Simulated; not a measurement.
The numbers below are computed, except where a source is named.
Task: The mean radii <r> (bohr) of the occupied orbitals of an atom or ion are listed with their occupations. Level of theory: scalar-relativistic Kohn-Sham, LB94 model potential, spin-polarised, spherical densities, finite nucleus; Fermi nuclear charge, rms radius of each element as measured or else 0.836 A^(1/3) + 0.57 fm (a radial shooting solver on a logarithmic mesh with Libxc functionals).

| orbital | occ. | <r> |
|---|---|---|
| 1s down | 1 | 0.01279 |
| 1s up | 1 | 0.01279 |
| 2s up | 1 | 0.05362 |
| 2s down | 1 | 0.05362 |
| 2p up | 3 | 0.05055 |
| 2p down | 3 | 0.05055 |
| 3s up | 1 | 0.1375 |
| 3s down | 1 | 0.1375 |
| 3p up | 3 | 0.1421 |
| 3p down | 3 | 0.1421 |
| 3d up | 5 | 0.1292 |
| 3d down | 5 | 0.1293 |
| 4s up | 1 | 0.2806 |
| 4s down | 1 | 0.2804 |
| 4p up | 3 | 0.2971 |
| 4p down | 3 | 0.2971 |
| 4d up | 5 | 0.2967 |
| 4d down | 3 | 0.2965 |

Name the element and its charge. Open shells, if any, are filled with parallel spins first.

Result: Z = 96, curium, charge +52: Cm52+ in [Kr] 4d8. The 1s radius gives Z: for a bare nucleus <r> = (2 gamma + 1)/(2Z) with gamma = sqrt(1 - (Z/c)^2), 0.01264 bohr for Z = 96, and screening makes it slightly larger (0.01279 here). The occupations add up to 44, and the charge is Z minus that.

Run time: the run behind this took 0.17 s of wall time on one thread (processor not recorded).
